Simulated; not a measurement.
Results of a calculation; reference values are marked as such.
The iridium ion Ir4+, 73 electrons, occupied as [Xe] 4f14 5d5. Level of theory: Dirac Kohn-Sham, exchange-only LDA, spin-unpolarised, spherical densities, point nucleus; open shells are shared between the two j in proportion to 2j + 1 (a radial shooting solver on a logarithmic mesh with Libxc functionals).

Spin-orbit splittings of the eigenvalues, e(l+1/2) - e(l-1/2), with zeta = 2 splitting/(2l+1) and mean radii in bohr:

| shell | occ. | splitting (eV) | zeta (eV) | <r> j=l-1/2 | <r> j=l+1/2 |
|---|---|---|---|---|---|
| 2p | 6 | 1626 | 1084 | 0.06019 | 0.06850 |
| 3p | 6 | 355.9 | 237.3 | 0.1802 | 0.1955 |
| 3d | 10 | 76.97 | 30.79 | 0.1705 | 0.1752 |
| 4p | 6 | 84.43 | 56.29 | 0.4268 | 0.4608 |
| 4d | 10 | 15.67 | 6.268 | 0.4721 | 0.4835 |
| 4f | 14 | 3.127 | 0.8934 | 0.5306 | 0.5382 |
| 5p | 6 | 14.11 | 9.407 | 1.052 | 1.144 |
| 5d | 5 | 1.584 | 0.6336 | 1.468 | 1.507 |
| 5f | 0 | 0.05111 | 0.01460 | 3.202 | 3.219 |
| 6p | 0 | 2.379 | 1.586 | 2.567 | 2.742 |
| 6d | 0 | 0.3071 | 0.1229 | 3.658 | 3.718 |

Run time: the calculation behind this took 0.18 s (wall time) on one thread (processor not recorded).
